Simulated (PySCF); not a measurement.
C2H5FN2Si, SMILES N[Si@@H]1C=N[C@@H]1F. Heavy atoms are numbered as in [NH2:1][Si@@H:2]1[CH:3]=[N:4][C@@H:5]1[F:6]. Hydrogens are named by the atom that carries them.

The structure is a stationary point at PBE0-D3(BJ)/def2-SVP. The structure was generated by enumeration; whether it is a known compound was not checked. The values are those of a single conformer.

All values below come from PySCF with B3LYP/def2-TZVP.

ESP charges are fitted to the potential on shells at 1.4 to 2.0 van der Waals radii. Atomic charges (e), one atom of each kind:

| atom | ESP fit | IAO | meta-Löwdin |
|---|---|---|---|
| N1 (NH2) | -1.02 | -0.85 | -0.72 |
| Si2 (SiH) | 0.37 | 1.00 | 0.82 |
| C3 (CH) | 0.22 | -0.26 | -0.20 |
| N4 | (withheld) | -0.27 | -0.23 |
| C5 (CH) | (withheld) | -0.01 | 0.04 |
| F6 | (withheld) | -0.32 | -0.31 |
| H on N1 | (withheld) | 0.28 | 0.24 |
| H on Si2 | -0.08 | -0.14 | -0.11 |
| H on C3 | (withheld) | 0.15 | 0.12 |
| H on C5 | 0.04 | 0.14 | 0.11 |

Fill in the missing entries. (The exact figures need the calculation; the answer reports its results.)


- N4, ESP fit: -0.48
- C5 (CH), ESP fit: 0.29
- F6, ESP fit: -0.22
- H on N1, ESP fit: 0.43
- H on C3, ESP fit: 0.04

Computed Mayer and Wiberg (Löwdin basis) orders of the bonds:
```json
[
 {"bond": "N1–Si2", "Mayer": "1.18", "Wiberg": "1.58"},
 {"bond": "Si2–C3", "Mayer": "0.90", "Wiberg": "1.05"},
 {"bond": "C3–N4", "Mayer": "1.85", "Wiberg": "2.22"},
 {"bond": "Si2–C5", "Mayer": "0.92", "Wiberg": "0.98"},
 {"bond": "N4–C5", "Mayer": "0.97", "Wiberg": "1.30"},
 {"bond": "C5–F6", "Mayer": "1.00", "Wiberg": "1.68"}
]
```
